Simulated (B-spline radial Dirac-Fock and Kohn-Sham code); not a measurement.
# EELS cross sections of the Cf N4 edge

System: atomic californium, configuration [Rn] 5f10 7s2. Method: the first Born approximation with generalised oscillator strengths from a Dirac-Hartree-Slater potential (longitudinal and transverse terms; continuum final states only, so no white lines or fine structure). Computed with a B-spline atomic structure program. The edge is taken at 991.0 eV (tabulated value).

Generalised oscillator strength df/dE of the whole subshell in 10⁻³ per eV, against momentum transfer:

```
q (1/a₀)  30 eV above  50 eV above  100 eV above  250 eV above
  0.0400         1.71         1.83          1.83          1.73
  0.0695         1.71         1.83          1.83          1.73
   0.121         1.71         1.83          1.83          1.74
   0.210         1.71         1.82          1.83          1.74
   0.365         1.70         1.81          1.83          1.75
   0.634         1.67         1.79          1.84          1.78
    1.10         1.60         1.71          1.85          1.86
    1.91         1.42         1.53          1.86          2.08
    3.33         1.09         1.17          1.79          2.43
    5.78        0.775        0.800          1.31          2.17
    10.0        0.282        0.300         0.416         0.692
    17.5       0.0464       0.0480        0.0579        0.0860
    30.3      0.00183      0.00196       0.00213       0.00265
```

As q goes to zero the values tend to the optical oscillator strength. At 250 eV above the edge the largest value on this grid is at q = 3.33 per a₀; a free electron at rest would take up the loss of 1241 eV at q = 9.55 per a₀, where the Bethe ridge forms once the loss is well above the edge energy.
